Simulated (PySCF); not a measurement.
A mixed set of molecules. Computed with PySCF, TDDFT CAM-B3LYP/def2-SVPD, vertical, gas phase, core orbitals frozen in the response. Geometries: GFN2-xTB; one conformer of each isolated species. Triplets are in the Tamm–Dancoff approximation. 'Strongest' means the level of largest summed f among the lowest 8 singlets; it needn't be the same kind of state in each.

Question: Rank by computed lowest singlet excitation energy, highest first.
A. `C[SiH2]P`
B. `CC1=CP=C(C=O)S1`
C. `[SiH3]S[SiH]1C=CC=C1`
D. `FP(F)[SiH3]`
E. `C#C[SiH2]/C=C/S[SiH3]`
F. `C1S[SiH2]C=C[SiH2]C=1`
G. `[SiH3]SC1=CC=C[SiH2]1`
H. `COC(=O)C(C)C`

Answer: A (6.59 eV), H (5.98 eV), E (5.60 eV), F (5.01 eV), D (4.64 eV), C (4.23 eV), G (3.80 eV), B (3.64 eV).

```json
{"SMILES": "C[SiH2]P", "S1 (eV)": "6.59", "f (S1)": "0.025", "gap (eV)": "9.63", "LUMO (eV)": "1.00", "strongest (eV)": "7.14", "S1 mainly": "H→L+3 (43%)"}
{"SMILES": "COC(=O)C(C)C", "S1 (eV)": "5.98", "f (S1)": "0.002", "gap (eV)": "10.65", "LUMO (eV)": "1.19", "strongest (eV)": "8.27", "S1 mainly": "H→L+1 (84%)"}
{"SMILES": "C#C[SiH2]/C=C/S[SiH3]", "S1 (eV)": "5.60", "f (S1)": "0.370", "gap (eV)": "8.51", "LUMO (eV)": "0.57", "strongest (eV)": "5.60", "S1 mainly": "H→L (94%)"}
{"SMILES": "C1=C[SiH2]SC=C[SiH2]1", "S1 (eV)": "5.01", "f (S1)": "0.024", "gap (eV)": "8.19", "LUMO (eV)": "-0.13", "strongest (eV)": "6.58", "S1 mainly": "H→L (74%)"}
{"SMILES": "FP(F)[SiH3]", "S1 (eV)": "4.64", "f (S1)": "0.004", "gap (eV)": "8.66", "LUMO (eV)": "-0.11", "strongest (eV)": "7.39", "S1 mainly": "H→L (99%)"}
{"SMILES": "[SiH3]S[SiH]1C=CC=C1", "S1 (eV)": "4.23", "f (S1)": "0.035", "gap (eV)": "7.40", "LUMO (eV)": "-0.73", "strongest (eV)": "6.27", "S1 mainly": "H→L (98%)"}
{"SMILES": "[SiH3]SC1=CC=C[SiH2]1", "S1 (eV)": "3.80", "f (S1)": "0.156", "gap (eV)": "6.70", "LUMO (eV)": "-0.49", "strongest (eV)": "3.80", "S1 mainly": "H→L (97%)"}
{"SMILES": "Cc1cpc(C=O)s1", "S1 (eV)": "3.64", "f (S1)": "0.000", "gap (eV)": "6.80", "LUMO (eV)": "-1.65", "strongest (eV)": "4.26", "S1 mainly": "H-2→L (90%)"}
```

H and L stand for HOMO and LUMO.

Mean S1 by what the SMILES shows (count): single bonds only 5.61 eV (2); a double or triple bond but no aromatic ring 4.92 eV (5).

- `C[SiH2]P`: Löwdin shares by element: HOMO phosphorus 65%, silicon 15%, hydrogen 13% or more; LUMO silicon 34%, carbon 15%, phosphorus 15%, hydrogen 7% or more (atoms not listed hold the other 29%).
- `COC(=O)C(C)C`: S1 has the pattern of n→π* at C=O.
- `C#C[SiH2]/C=C/S[SiH3]`: Löwdin shares by element: HOMO sulfur 47%, carbon 38% or more, silicon 5% or more; LUMO carbon 56% or more, sulfur 12%, silicon 10% or more (atoms not listed hold the other 22%).
- `C1=C[SiH2]SC=C[SiH2]1`: Löwdin shares by element: HOMO sulfur 58%, carbon 23% or more, silicon 8% or more; LUMO carbon 59% (atoms not listed hold the other 41%).
- `FP(F)[SiH3]`: Löwdin shares by element: HOMO phosphorus 51%, fluorine 24%, silicon 19%; LUMO phosphorus 49%, fluorine 27%, silicon 17%.
- `[SiH3]S[SiH]1C=CC=C1`: Löwdin shares by element: HOMO carbon 88%; LUMO carbon 69% (atoms not listed hold the other 31%).
- `[SiH3]SC1=CC=C[SiH2]1`: Löwdin shares by element: HOMO carbon 49% or more, sulfur 31% (atoms not listed hold the other 20%); LUMO carbon 70% (atoms not listed hold the other 30%).
- `Cc1cpc(C=O)s1`: Löwdin shares by element: HOMO carbon 40% or more, phosphorus 23%, sulfur 12% (atoms not listed hold the other 25%); LUMO phosphorus 28%, carbon 15% or more, sulfur 14%, oxygen 12% (atoms not listed hold the other 31%).

Timing: 8 timed runs behind this (TDDFT CAM-B3LYP/def2-SVPD; inputs of 7 to 17 atoms) took 14 s to 2.1 min of wall time each (median 94 s), on one thread of various Arm Neoverse and Intel Xeon processors (where recorded). Some hosts were shared with other jobs.
